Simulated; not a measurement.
Values are calculated unless marked as measured or tabulated.
Exchange energies: the exact (Fock) value of the Kohn-Sham orbitals and density-functional approximations, as 100 (|E| - |E exact|)/|E exact|, negative where the magnitude is too small. Species: Pd [Kr] 4d10; Bk4+ [Rn] 5f7; Si3+ [Ne] 3s1. Code: a radial shooting solver on a logarithmic mesh with Libxc functionals. Model: non-relativistic Kohn-Sham, r2SCAN, spin-polarised, spherical densities, point nucleus; meta-GGA in the generalised Kohn-Sham scheme. Every spin shell is full or empty, so the densities are truly spherical. Functionals are evaluated on that one density, not self-consistently.

functional,Pd,Bk4+,Si3+
exact (hartree),-139.033,-469.316,-19.4991
LDA,-4.98,-3.52,-8.46
B88,+0.07,+0.03,-0.02
PBEsol,-2.29,-1.69,-3.69
RPBE,-0.18,-0.25,+0.05
PW91,+0.04,+0.01,-0.19
PW86,-0.10,-0.47,+0.53
WC,-0.85,-0.60,-1.74
AM05,-4.62,-3.35,-7.29
APBE,+0.38,+0.18,+0.58
TPSS,-0.20,-0.49,+0.26
revTPSS,-0.86,-0.91,-0.38
Tao-Mo,-0.74,-0.85,-0.06

Time and hardware: 3 timed runs behind this needed 0.18 to 0.45 s of wall time each, on one thread (processor not recorded).
